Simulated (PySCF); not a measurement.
# Correlation energy of Po(70+) (polonium, charge +70)

Starting occupation: [Ne] 3s2 3p2, 3p1/2 with m_j = -1/2, +1/2. Computed with PySCF 2.14 in an even-tempered Gaussian basis (17 s from 25 bohr⁻², ratio 2.4; 14 p from 33 bohr⁻², ratio 2.4; 4 d from 110 bohr⁻², ratio 2.6; 4 f from 160 bohr⁻², ratio 2.6), with X2C-1e with screened-nucleus spin-orbit coupling, Gaussian nucleus. Frozen: 1s2; 12 electrons correlated; the 44 highest virtual spinors left out.

MP2 pair energies summed by pair of shells (mhartree):

```json
{"pair": "2p3/2-2p3/2", "energy": "-100.54", "share (%)": "17.3"}
{"pair": "2p1/2-2p3/2", "energy": "-94.11", "share (%)": "16.2"}
{"pair": "3p1/2-3s1/2", "energy": "-55.50", "share (%)": "9.6"}
{"pair": "3s1/2-3s1/2", "energy": "-51.35", "share (%)": "8.8"}
{"pair": "2p3/2-3p1/2", "energy": "-46.68", "share (%)": "8.0"}
{"pair": "2p3/2-2s1/2", "energy": "-45.36", "share (%)": "7.8"}
{"pair": "2p3/2-3s1/2", "energy": "-41.57", "share (%)": "7.2"}
{"pair": "3p1/2-3p1/2", "energy": "-38.50", "share (%)": "6.6"}
{"pair": "2p1/2-2s1/2", "energy": "-22.46", "share (%)": "3.9"}
{"pair": "2p1/2-2p1/2", "energy": "-22.44", "share (%)": "3.9"}
{"pair": "2p1/2-3p1/2", "energy": "-14.54", "share (%)": "2.5"}
{"pair": "2p1/2-3s1/2", "energy": "-14.12", "share (%)": "2.4"}
{"pair": "2s1/2-2s1/2", "energy": "-12.56", "share (%)": "2.2"}
{"pair": "2s1/2-3p1/2", "energy": "-11.68", "share (%)": "2.0"}
{"pair": "2s1/2-3s1/2", "energy": "-9.32", "share (%)": "1.6"}
```

Total MP2 correlation energy: -580.72 mhartree.

At this charge the one-electron X2C treatment keeps the bare 1/r₁₂, with no two-electron picture change or Breit term. The effect here is smaller than on the frozen 1s shell.

Run time: the PySCF run behind this took 1.4 s of wall time on one thread of Intel Xeon Platinum 8375C. The host was shared with other jobs, which can slow a run. Work shared with other runs, such as the integrals, isn't counted.
